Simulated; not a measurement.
The numbers below are computed, except where a source is named.
All-electron atom: the dubnium ion Db3+ in [Hg] 5f14 6p5 6d2 7s1 (not the ground configuration). Code: a radial shooting solver on a logarithmic mesh with Libxc functionals. Model: Dirac Kohn-Sham, OLYP, spin-unpolarised, spherical densities, point nucleus; open shells fill j = l - 1/2 first.

Normalised radial functions P(r) = r R(r) (large component), r in bohr:

r            6s1/2    6d3/2
0.0004793   0.0762   0.0000
0.0006548   0.0907   0.0000
0.0009017   0.1073   0.0000
0.001232    0.1247   0.0001
0.001683    0.1421   0.0002
0.002318    0.1576   0.0003
0.003166    0.1669   0.0006
0.004326    0.1648   0.0013
0.005909    0.1443   0.0026
0.008138    0.0960   0.0054
0.01112     0.0174   0.0108
0.01519    -0.0870   0.0213
0.02092    -0.1935   0.0412
0.02858    -0.2421   0.0736
0.03904    -0.1693   0.1197
0.05376     0.0517   0.1694
0.07345     0.2899   0.1854
0.1003      0.2941   0.1174
0.1371     -0.0684  -0.0529
0.1888     -0.4491  -0.2314
0.2579     -0.2136  -0.2068
0.3523      0.4717   0.0828
0.4852      0.5500   0.3680
0.6629     -0.3266   0.2562
0.9056     -1.0974  -0.2174
1.247      -1.0078  -0.6813
1.704      -0.4838  -0.8138
2.328      -0.1254  -0.6284
3.18       -0.0157  -0.3255
4.379      -0.0007  -0.1046
5.982      0.0000  -0.0179
8.173      0.0000  -0.0012

6s1/2: eigenvalue -115.18 eV, 5 radial nodes at r = 0.0118, 0.0505, 0.131, 0.285, 0.601 bohr, <r> = 1.10 bohr, 90 % of the charge inside 1.56 bohr. 6d3/2: eigenvalue -30.478 eV, 3 radial nodes at r = 0.126, 0.327, 0.796 bohr, <r> = 1.93 bohr, 90 % of the charge inside 2.87 bohr.

Time and hardware: the calculation behind this took 0.27 s of wall time on one thread (processor not recorded).
